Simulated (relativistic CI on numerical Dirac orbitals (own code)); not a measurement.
**Electric-dipole transitions in Lr²⁶⁺**

These numbers are calculated, not measured: Dirac-Coulomb-Breit CI, orbitals from a KLI potential per configuration, a model potential for QED, unscaled Slater integrals (own radial code, finite nucleus).

Configurations in the expansion (outside the closed core [Kr] 4d10 4f14): 5s2 5p6 5d9, 5s2 5p6 5d8 5f, 5s2 5p5 5d10, 5s2 5p6 5d8 6s, 5s2 5p6 5d8 5g, 5s2 5p5 5d9 5f, 5s 5p6 5d10, 5s2 5p6 5d8 6p, 5s2 5p6 5d7 5f 6s, 5s2 5p6 5d7 6s 6p, 5s2 5p5 5d9 5g, 5s 5p6 5d9 5f, 5s2 5p6 5d8 6d, 5s2 5p5 5d9 6s, 5s2 5p6 5d7 6s2, 5s2 5p6 5d6 5f 6s2, 5s2 5p6 5d6 5g 6s2, 5s2 5p5 5d7 5f 6s2. Double excitations out of closed p, d and f shells are left out; levels of such configurations are missing from the list, as are those of other unlisted configurations, and high levels can miss mixing partners.

```tsv
λ vac (nm)	Lower	Upper	A (s⁻¹)	log gf	S velocity/length
3.8097	5s2 5p6 5d9 2D_5/2 [1]	5s2 5p5 5d9 6s 2F°_7/2 [182]	1.65e+12	0.46	0.82
4.4115	5s2 5p6 5d9 2D_3/2 [2]	5s2 5p5 5d10 2P°_1/2 [145]	6.28e+12	0.56	0.88
4.7818	5s2 5p6 5d9 2D_5/2 [1]	5s2 5p6 5d8 6p 2P°_3/2 [122]	1.11e+12	0.18	0.89
4.7899	5s2 5p6 5d9 2D_3/2 [2]	5s2 5p6 5d8 6p 2F°_5/2 [135]	1.00e+12	0.32	0.90
4.8085	5s2 5p6 5d9 2D_5/2 [1]	5s2 5p6 5d8 6p 2D°_5/2 [121]	8.12e+11	0.23	0.89
4.8327	5s2 5p6 5d9 2D_5/2 [1]	5s2 5p6 5d8 6p 2D°_5/2 [119]	7.94e+11	0.22	0.89
4.8389	5s2 5p6 5d9 2D_5/2 [1]	5s2 5p6 5d8 6p 2F°_7/2 [117]	5.69e+11	0.20	0.88
5.3052	5s2 5p6 5d9 2D_5/2 [1]	5s2 5p6 5d8 6p 2F°_7/2 [112]	2.24e+12	0.88	0.75
5.3091	5s2 5p6 5d9 2D_5/2 [1]	5s2 5p6 5d8 6p 2P°_3/2 [111]	1.88e+12	0.50	0.74
5.3401	5s2 5p6 5d9 2D_3/2 [2]	5s2 5p6 5d8 6p 2D°_3/2 [115]	3.04e+12	0.72	0.73
5.3496	5s2 5p6 5d9 2D_5/2 [1]	5s2 5p6 5d8 6p 2D°_5/2 [108]	1.92e+12	0.69	0.72
5.4158	5s2 5p6 5d9 2D_3/2 [2]	5s2 5p6 5d8 6p 4G°_5/2 [114]	6.91e+11	0.26	0.74
5.7499	5s2 5p6 5d9 2D_3/2 [2]	5s2 5p6 5d8 5f 2F°_5/2 [113]	7.58e+12	1.35	0.68
5.7506	5s2 5p6 5d9 2D_5/2 [1]	5s2 5p6 5d8 5f 2F°_7/2 [100]	6.65e+12	1.42	0.67
5.7537	5s2 5p6 5d9 2D_5/2 [1]	5s2 5p6 5d8 5f 2P°_3/2 [99]	6.68e+12	1.12	0.67
5.7868	5s2 5p6 5d9 2D_5/2 [1]	5s2 5p6 5d8 5f 2D°_5/2 [97]	4.36e+12	1.12	0.61
5.8009	5s2 5p6 5d9 2D_5/2 [1]	5s2 5p6 5d8 5f 2F°_5/2 [96]	1.62e+12	0.69	0.61
5.8687	5s2 5p6 5d9 2D_3/2 [2]	5s2 5p6 5d8 5f 2D°_3/2 [110]	4.82e+12	1.00	0.61
6.3652	5s2 5p6 5d9 2D_3/2 [2]	5s2 5p6 5d8 5f 2P°_1/2 [101]	1.86e+12	0.35	0.57
7.5345	5s2 5p6 5d8 5f 4I°_15/2 [13]	5s2 5p6 5d8 5g 4K_17/2 [200]	9.65e+11	1.17	1.04
```

Terms are leading LS components. Brackets give the number of a level in order of energy, since labels repeat. The list gives strong lines, with weight on those to low levels, among the lowest 200 of 3147 levels, so that lines to higher ones, which can be the strongest, are missing. Levels whose partners in the same complex of configurations lie outside the list can be far off, and so can their lines. Rates are taken at the computed energies, electric ones in the length gauge. A velocity-to-length ratio far from 1 marks an uncertain rate.

At this charge energies of transitions that change n are usually good to better than 1 %, and those within a shell (Δn = 0) to a few per cent.

Problem. From the table, what is the radiative lifetime of 5s2 5p5 5d9 6s 2F°_7/2?

Solution. The listed rates from this level add up to about 1.65e+12 s⁻¹, 99 % of its decay; with all channels τ = 5.98e-13 s.

LS names give the leading component of a level, which can be under half, so a name can repeat, a term be missing and a line seem to break the LS rules.

Run time: the calculation behind this took 2.1 s on one thread of Intel Xeon 6975P-C (Granite Rapids). The host was shared with other jobs.
